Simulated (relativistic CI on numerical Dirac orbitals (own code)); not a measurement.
**Th⁶³⁺: computed level list**

Method of calculation: Dirac-Coulomb-Breit CI, orbitals from a KLI potential per configuration, a model potential for QED, unscaled Slater integrals (own radial code, finite nucleus).

CI space (outside the closed core [Ne]): 3s2 3p6 3d9, 3s2 3p5 3d10, 3s 3p6 3d10, 3s2 3p6 3d8 4s, 3s2 3p6 3d8 4p, 3s2 3p4 3d10 4s, 3s2 3p6 3d8 4d, 3s2 3p5 3d9 4s, 3s2 3p4 3d10 4p, 3s2 3p6 3d8 4f, 3s2 3p4 3d10 4d, 3s2 3p5 3d9 4p, 3s 3p5 3d10 4s, 3s2 3p6 3d7 4s2, 3s 3p5 3d10 4p, 3s2 3p5 3d9 4d. Levels of other configurations are missing.

| No. | Configuration | Term | J | E (Ry) | % | Next component (%) | Lifetime (s) |
| --- | --- | --- | --- | --- | --- | --- | --- |
| 41 | 3d8(1D) 4p | 2P° | 1/2 | 225.282 | 60 | 25 2S° | 4.20e-13 |
| 42 | 3d8(3P) 4p | 2P° | 3/2 | 225.375 | 52 | 27 2D° | 3.27e-14 |
| 43 | 3d8(1S) 4p | 2P° | 3/2 | 227.179 | 54 | 16 2D° | 1.50e-13 |
| 44 | 3d8(3F) 4p | 4G° | 5/2 | 227.740 | 47 | 38 2F° | 1.68e-13 |
| 45 | 3d8(3F) 4p | 2D° | 3/2 | 228.201 | 41 | 30 4F° | 2.86e-14 |
| 46 | 3d8(1S) 4p | 2P° | 1/2 | 230.257 | 56 | 31 4D° | 5.79e-14 |
| 47 | 3d8(3F) 4p | 4G° | 9/2 | 236.527 | 68 | 25 2G° | 4.15e-13 |
| 48 | 3d8(3F) 4p | 4D° | 5/2 | 236.595 | 45 | 35 2F° | 1.86e-13 |
| 49 | 3d8(3F) 4p | 4F° | 7/2 | 236.698 | 57 | 18 2G° | 3.14e-13 |
| 50 | 3d8(3F) 4p | 4D° | 3/2 | 236.715 | 48 | 43 2D° | 4.83e-14 |
| 51 | 3d8(3P) 4p | 4P° | 5/2 | 237.394 | 45 | 21 2D° | 1.62e-13 |
| 52 | 3d8(3P) 4p | 4D° | 7/2 | 237.490 | 44 | 27 2G° | 3.77e-13 |
| 53 | 3d8(3P) 4p | 2P° | 3/2 | 237.667 | 34 | 34 2D° | 4.52e-14 |
| 54 | 3d8(3P) 4p | 2P° | 1/2 | 237.734 | 38 | 32 4D° | 5.18e-14 |
| 55 | 3d8(1G) 4p | 2H° | 11/2 | 237.739 | 84 | 16 4G° | 4.12e-13 |
| 56 | 3d8(1G) 4p | 2F° | 5/2 | 237.876 | 80 | 14 2D° | 3.08e-14 |
| 57 | 3d8(3F) 4d | 4P | 5/2 | 238.068 | 38 | 29 4D | 3.55e-13 |
| 58 | 3d8(1G) 4p | 2G° | 7/2 | 238.118 | 45 | 38 2F° | 4.26e-13 |
| 59 | 3d8(3P) 4p | 2P° | 1/2 | 238.138 | 45 | 26 4P° | 5.32e-14 |
| 60 | 3d8(3P) 4p | 4D° | 5/2 | 238.149 | 56 | 33 2D° | 4.08e-13 |
| 61 | 3d8(1G) 4p | 2G° | 9/2 | 238.320 | 66 | 20 2H° | 4.22e-13 |
| 62 | 3d8(3P) 4p | 4S° | 3/2 | 238.380 | 39 | 33 2D° | 3.19e-13 |
| 63 | 3d8(3F) 4d | 4D | 7/2 | 238.385 | 31 | 31 4F | 3.30e-13 |
| 64 | 3d8(3F) 4d | 2H | 11/2 | 238.465 | 46 | 30 4H | 2.98e-13 |
| 65 | 3d8(3F) 4d | 4G | 9/2 | 238.689 | 32 | 31 2G | 3.01e-13 |
| 66 | 3d8(1D) 4d | 2D | 3/2 | 239.114 | 47 | 23 4D | 3.43e-13 |
| 67 | 3d8(1D) 4d | 2F | 5/2 | 239.221 | 40 | 20 2D | 3.20e-13 |
| 68 | 3d8(1D) 4d | 2G | 7/2 | 239.570 | 42 | 27 2F | 2.92e-13 |
| 69 | 3d8(1D) 4d | 2P | 1/2 | 239.660 | 36 | 35 4P | 3.03e-13 |
| 70 | 3s2 3p5 3d9 4s | 4F° | 9/2 | 239.742 | 94 | 3 3s2 3p6 3d8 4p 2G° | 5.90e-13 |
| 71 | 3s2 3p5 3d9 4s | 2F° | 7/2 | 240.187 | 70 | 26 4F° | 1.69e-14 |
| 72 | 3s2 3p5 3d9 4s | 2D° | 5/2 | 240.861 | 50 | 38 4P° | 4.45e-14 |
| 73 | 3s2 3p5 3d9 4s | 2D° | 3/2 | 240.995 | 53 | 31 2P° | 3.52e-14 |
| 74 | 3d8(1S) 4d | 2D | 3/2 | 241.437 | 58 | 23 4F | 3.02e-13 |
| 75 | 3s2 3p5 3d9 4s | 4D° | 7/2 | 242.326 | 75 | 22 2F° | 5.82e-14 |
| 76 | 3s2 3p5 3d9 4s | 2D° | 5/2 | 242.682 | 58 | 21 2F° | 2.01e-14 |
| 77 | 3d8(3F) 4d | 4H | 13/2 | 242.867 | 84 | 16 2I | 1.65e-12 |
| 78 | 3d8(3F) 4d | 2P | 3/2 | 242.929 | 54 | 24 2D | 1.32e-12 |
| 79 | 3d8(3F) 4d | 2F | 7/2 | 242.967 | 53 | 30 4D | 1.70e-12 |
| 80 | 3d8(3F) 4d | 4G | 11/2 | 243.137 | 66 | 31 2H | 1.64e-12 |
| 81 | 3d8(3F) 4d | 4F | 9/2 | 243.397 | 47 | 46 2G | 1.37e-12 |
| 82 | 3s2 3p5 3d9 4s | 2P° | 1/2 | 243.486 | 78 | 12 4P° | 2.23e-13 |
| 83 | 3s2 3p5 3d9 4s | 2P° | 3/2 | 243.491 | 62 | 28 4P° | 2.24e-14 |
| 84 | 3d8(3F) 4d | 2D | 5/2 | 243.639 | 51 | 20 2F | 1.33e-12 |
| 85 | 3d8(1D) 4d | 2F | 7/2 | 243.929 | 53 | 29 4D | 1.48e-12 |
| 86 | 3d8(3P) 4d | 4F | 9/2 | 244.204 | 46 | 46 2G | 1.57e-12 |
| 87 | 3d8(3P) 4d | 2P | 1/2 | 244.317 | 51 | 30 2S | 1.46e-12 |
| 88 | 3d8(1D) 4d | 2P | 3/2 | 244.439 | 49 | 29 2D | 1.17e-12 |
| 89 | 3d8(1D) 4d | 2D | 5/2 | 245.671 | 34 | 24 4P | 1.03e-12 |
| 90 | 3d8(1S) 4d | 2D | 5/2 | 246.219 | 53 | 14 4D | 1.34e-12 |
| 91 | 3d8(3F) 4p | 4F° | 3/2 | 249.600 | 28 | 27 4D° | 4.08e-13 |
| 92 | 3s2 3p5 3d9 4p | 4D | 7/2 | 249.717 | 54 | 23 4F | 6.75e-13 |
| 93 | 3d8(3F) 4p | 4F° | 5/2 | 249.720 | 27 | 26 2F° | 2.53e-13 |
| 94 | 3d8(3F) 4p | 4D° | 1/2 | 249.747 | 60 | 35 2P° | 1.77e-13 |
| 95 | 3d8(3F) 4p | 2G° | 7/2 | 249.774 | 34 | 32 2F° | 4.07e-13 |
| 96 | 3s2 3p5 3d9 4p | 2G | 9/2 | 249.885 | 43 | 30 4G | 6.30e-13 |
| 97 | 3d8(3F) 4d | 4D | 3/2 | 250.496 | 28 | 18 2P | 3.55e-13 |
| 98 | 3s2 3p5 3d9 4p | 2F | 5/2 | 250.840 | 34 | 26 2D | 3.23e-13 |
| 99 | 3d8(3F) 4d | 4H | 9/2 | 250.929 | 58 | 22 2H | 2.90e-13 |
| 100 | 3s2 3p5 3d9 4p | 2P | 3/2 | 250.935 | 23 | 21 2D | 3.00e-13 |
| 101 | 3d8(3F) 4d | 4G | 7/2 | 250.985 | 49 | 26 2F | 3.00e-13 |
| 102 | 3d8(3F) 4d | 4F | 5/2 | 251.048 | 33 | 24 2D | 3.24e-13 |
| 103 | 3d8(3P) 4d | 4D | 1/2 | 251.430 | 74 | 14 2P | 3.55e-13 |
| 104 | 3d8(3P) 4d | 4D | 3/2 | 251.650 | 33 | 22 2D | 3.11e-13 |
| 105 | 3d8(1G) 4d | 2D | 5/2 | 251.732 | 36 | 20 2F | 2.90e-13 |
| 106 | 3d8(3P) 4d | 2F | 7/2 | 251.763 | 30 | 23 2G | 2.99e-13 |
| 107 | 3d8(1G) 4d | 2I | 11/2 | 252.006 | 74 | 18 2H | 3.01e-13 |
| 108 | 3d8(1S) 4p | 2P° | 3/2 | 252.088 | 46 | 17 2D° | 3.72e-13 |
| 109 | 3d8(3P) 4d | 4P | 1/2 | 252.429 | 45 | 23 4D | 3.04e-13 |
| 110 | 3s2 3p5 3d9 4p | 2F | 7/2 | 252.438 | 23 | 17 3s2 3p6 3d8 4d 2G | 2.09e-13 |

Energies count from the lowest computed level; ° marks odd parity; lifetimes are radiative, by E1, M1, E2, M2 decay to levels of this space only. Percentages are summed over parent terms; the parents shown are those of the largest component, closed shells are left out there.

The mean weight of the leading LS term, summed over parents, in these 70 levels is 50 %, and that of the leading jj configuration (from the same eigenvectors) 96 %, so jj coupling describes them better and the LS labels are nominal.

At this charge energies of transitions that change n are usually good to better than 1 %, and those within a shell (Δn = 0) to a few per cent.

LS names give the leading component of a level, which can be under half, so a name can repeat, a term be missing and a line seem to break the LS rules.

Run time: the run behind this took 1.1 s (wall time) on one thread (processor not recorded).
